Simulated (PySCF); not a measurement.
Ga(F)(OH)2(OH2) (FGaH₄O₃), SMILES O.[OH][Ga]([F])[OH] (of its parts, which are bonded in the computed structure), neutral, multiplicity 1.

Geometry: ωB97X-D3(BJ)/def2-SVP. The structure was generated by enumeration; whether it is a known compound was not checked. Other conformers were not sampled.

Level of theory: PySCF 2.14.0 with IEF-PCM-M06-2X/def2-SVP.

The values are the electrostatic part of the solvation free energy, E(continuum) − E(gas) at the gas-phase geometry, in a cavity of scaled van der Waals radii (PySCF's table); cavitation and dispersion terms are not included. A continuum can't describe solvent molecules that bind to the metal. In vacuum the orbital gap is 10.77 eV. The dipole moment in vacuum is 2.23 D.

Question: Estimate the values in water (ε = 78.36), tetrahydrofuran (ε = 7.43), dimethylsulfoxide (ε = 46.83). (An estimate is asked for; the answer gives what the named calculation found.)

Answer: 
```tsv
solvent	ε	ΔG(elec) (kcal/mol)	dipole (D)	gap (eV)
water	78.36	-15.4	2.50	11.02
tetrahydrofuran	7.43	-12.7	2.46	10.99
dimethylsulfoxide	46.83	-15.2	2.49	11.02
```
